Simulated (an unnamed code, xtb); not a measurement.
One start, two levels: C4H6S (intended: SMILES CC1=C[C@H]1S), unrefined distance-geometry conformer 4.

```xyz
11

C     -0.4521     1.4149     0.6144
C      0.2563     0.3132    -0.1155
C      1.3374    -0.3293    -0.5101
C      0.0393    -0.8926    -0.9607
S     -0.5742    -2.3917    -0.1389
H      0.2758     2.1083     1.0700
H     -1.0405     1.0033     1.4710
H     -1.1151     1.9246    -0.1081
H      2.4371    -0.3509    -0.4737
H     -0.1708    -0.7628    -2.0214
H     -0.9933    -2.0371     1.1731
```
Charge 0, spin multiplicity 1.

With GFN2-xTB (xtb) the first stationary point (minimum) lies 8.83 kcal/mol below the start; the intended bonds are there; point group C1.

Q: What does PBE-D3(BJ)/def2-TZVP, restricted as run in the unnamed code give from the same start?

A: The same connectivity: the first stationary point (minimum) lies 8.64 kcal/mol below the start; the intended bonds are there; point group C1.
Distances (Å): C1–C2 1.471, C1–H6 1.098, C1–H7 1.101, C1–H8 1.102, C2–C3 1.310, C2–C4 1.492, C3–C4 1.487, C3–H9 1.086, C4–S5 1.836, C4–H10 1.098, S5–H11 1.354; angles (°): C2–C1–H6 112.0, C2–C1–H7 109.8, C2–C1–H8 110.5, H6–C1–H7 108.9, H6–C1–H8 108.9, H7–C1–H8 106.6, C1–C2–C3 152.3, C1–C2–C4 143.7, C3–C2–C4 63.7, C2–C3–C4 64.1, C2–C3–H9 150.0, C4–C3–H9 145.7, C2–C4–C3 52.2, C2–C4–S5 122.2 (the first ones only). PBE-D3(BJ): Another start of this set ends 25.2 kcal/mol lower at this level (C=C/C=C/S; C1). Bonds are judged by distance (1.2 times the sum of covalent radii, 1.32 for bridging hydrogen, 1.5 where pieces are held stiffly; atoms across a flat four-ring of two O, N, S or halogen bridges, and doubly bridged s-block atoms, are not joined).
